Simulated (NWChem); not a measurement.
```json
[
 {"": "A", "SMILES": "S(=O)(O)(=O)c1cscn1", "formula": "C3H3NO3S2", "geometry optimised at": "PBE-D3(BJ)/def2-SVP"},
 {"": "B", "SMILES": "[Ga]([CH3])([AsH2])[AsH2]", "formula": "CH7As2Ga", "geometry optimised at": "PBE0/def2-SVP"},
 {"": "C", "SMILES": "CCC(C)=O", "formula": "C4H8O", "geometry optimised at": "PBE0/def2-SVP"},
 {"": "D", "SMILES": "[Ag][I]", "formula": "AgI", "geometry optimised at": "PBE0-D3(BJ)/def2-TZVP"}
]
```

**Question.** Rank by dipole moment, lowest first, as NWChem gives it at B3LYP/def2-SVP; def2 core potentials past Kr. Flexible species stand in one conformer each, which need not be the lowest.

**Answer.** B (1.12 D), C (2.73 D), D (4.49 D), A (6.84 D)
